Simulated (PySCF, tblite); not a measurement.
Species: C5H5FOSSi.
Numbering: `[O:1]=[C:2]([F:3])[c:4]1[s:5][cH:6][cH:7][c:8]1[SiH3:9]` (hydrogens: H10 on C6; H11 on C7; H12, H13, H14 on Si9)

Structure used (GFN2-xTB), in Å, numbered top down from 1:
```xyz
14
C5H5FOSSi angstrom
O     -2.391    0.969    0.107
C     -1.379    1.515    0.432
F     -1.437    2.787    0.920
C     -0.060    0.977    0.370
S      1.375    1.823    0.861
C      2.319    0.462    0.437
C      1.575   -0.574   -0.048
C      0.198   -0.297   -0.095
Si    -1.190   -1.433   -0.691
H      3.383    0.499    0.572
H      2.001   -1.510   -0.364
H     -1.825   -0.834   -1.858
H     -2.080   -1.722    0.426
H     -0.489   -2.661   -1.091
```

Method used: CAM-B3LYP/def2-SVPD in PySCF (dipole) on a GFN2-xTB geometry, gas phase.

Masses are those of the commonest isotopes; rigid-rotor values at the optimised geometry. The values belong to one conformer with, in the numbering `[O:1]=[C:2]([F:3])[c:4]1[s:5][cH:6][cH:7][c:8]1[SiH3:9]`, O1–C2–C4–S5 180°.

**Question.** Give the principal moments of inertia and the rotational constants in cm⁻¹.

**Answer.** Ia = 346.47, Ib = 398.15, Ic = 738.50 u·Å²; 505379 MHz·u·Å²/I gives 1459, 1269 and 684.3 MHz, that is A = 0.04866, B = 0.04234, C = 0.02283 cm⁻¹.

**Question.** What kind of rotor is it?

**Answer.** An asymmetric top; Ray's κ = 0.511.

**Question.** What does the inertial defect say?

**Answer.** Not planar: Δ = Ic − Ia − Ib = -6.12 u·Å². For a rigid frame Δ = −2 Σ m c², so Σ m c² = 3.06 u·Å² lies off the ab plane, practically all of it from hydrogen. The atom farthest from that plane is 1.23 Å away.

**Question.** Give the other two planar moments, Paa and Pbb, and the rms extents of the mass along the axes.

**Answer.** Paa = Σ m a² = (Ib + Ic − Ia)/2 = 395.09 and Pbb = Σ m b² = (Ia + Ic − Ib)/2 = 343.41 u·Å². With the mass M = 159.98 u, the rms extents √(P/M) along a, b and c are 1.57, 1.47, 0.14 Å.

**Question.** List the rotational levels J(Ka,Kc) to J = 5 (K).

**Answer.** Above 0(0,0), as E/k:
J = 1: 1(0,1) 0.094, 1(1,1) 0.103, 1(1,0) 0.131
J = 2: 2(0,2) 0.260, 2(1,2) 0.262, 2(1,1) 0.347, 2(2,1) 0.374, 2(2,0) 0.395
J = 3: 3(0,3) 0.491, 3(1,3) 0.491, 3(1,2) 0.646, 3(2,2) 0.655, 3(2,1) 0.727, 3(3,1) 0.781, 3(3,0) 0.794
J = 4: 4(0,4) 0.786, 4(1,4) 0.786, 4(1,3) 1.010, 4(2,3) 1.011, 4(2,2) 1.156, 4(3,2) 1.180, 4(3,1) 1.237, 4(4,1) 1.326, 4(4,0) 1.333
J = 5: 5(0,5) 1.147, 5(1,5) 1.147, 5(1,4) 1.436, 5(2,4) 1.436, 5(2,3) 1.655, 5(3,3) 1.662, 5(3,2) 1.790, 5(4,2) 1.839, 5(4,1) 1.880, 5(5,1) 2.010, 5(5,0) 2.013

**Question.** Which lines would a microwave search look for?

**Answer.** The dipole components are |μa| = 2.09 D, |μb| = 3.29 D, |μc| = 0.00 D; the mirror of this Cs structure is the ab plane, so μc vanishes by symmetry and there are no c-type lines. The squared components, which scale the intensities, stand as 0.40 : 1.00 (a : b). Some lines, for components of 0.1 D or more:

```csv
type,branch,"J(Ka,Kc)",MHz,lower level (cm⁻¹)
a,Q,"2(2,0) ← 2(2,1)",435,0.260
b,Q,"1(1,0) ← 1(0,1)",774,0.065
b,Q,"2(2,0) ← 2(1,1)",1003,0.241
a,Q,"3(2,1) ← 3(2,2)",1498,0.455
b,Q,"3(2,1) ← 3(1,2)",1684,0.449
a,Q,"2(1,1) ← 2(1,2)",1755,0.182
b,Q,"2(1,1) ← 2(0,2)",1794,0.181
a,R,"1(0,1) ← 0(0,0)",1954,0.000
b,Q,"2(2,1) ← 2(1,2)",2323,0.182
b,R,"2(0,2) ← 1(1,1)",3283,0.071
a,R,"2(1,2) ← 1(1,1)",3322,0.071
b,Q,"3(2,2) ← 3(1,3)",3421,0.341
a,R,"2(1,1) ← 1(1,0)",4492,0.091
b,R,"3(0,3) ← 2(1,2)",4758,0.182
a,R,"3(1,3) ← 2(1,2)",4763,0.182
b,R,"3(1,3) ← 2(0,2)",4802,0.181
b,R,"2(2,1) ← 1(1,0)",5060,0.091
b,R,"3(1,2) ← 2(2,1)",5676,0.260
a,R,"3(2,2) ← 2(2,1)",5861,0.260
b,R,"2(2,0) ← 1(1,1)",6080,0.071
b,R,"3(2,2) ← 2(1,1)",6429,0.241
a,R,"3(2,1) ← 2(2,0)",6925,0.274
b,R,"3(3,0) ← 2(2,1)",8765,0.260
b,R,"3(2,1) ← 2(1,2)",9682,0.182
```

**Question.** Estimate the classical rotational partition function at 50 K, 100 K and 500 K.

**Answer.** Point group Cs, symmetry number σ = 1; q = (√π/σ)·√((kT/h)³/(ABC)), k/h = 20836.6 MHz/K: 53000 at 50 K, 150000 at 100 K, 1670000 at 500 K.

Its GFN2-xTB frequencies are all real (lowest 80 cm⁻¹). No vibrational averaging or centrifugal distortion is included, and the geometry carries the error of its method. A rigid rotor knows nothing of internal rotation, which can split or shift real lines.

One of the runs behind this, the TDDFT CAM-B3LYP/def2-SVPD run (14 atoms in its input), needed 63 s of wall time on one thread (processor not recorded).
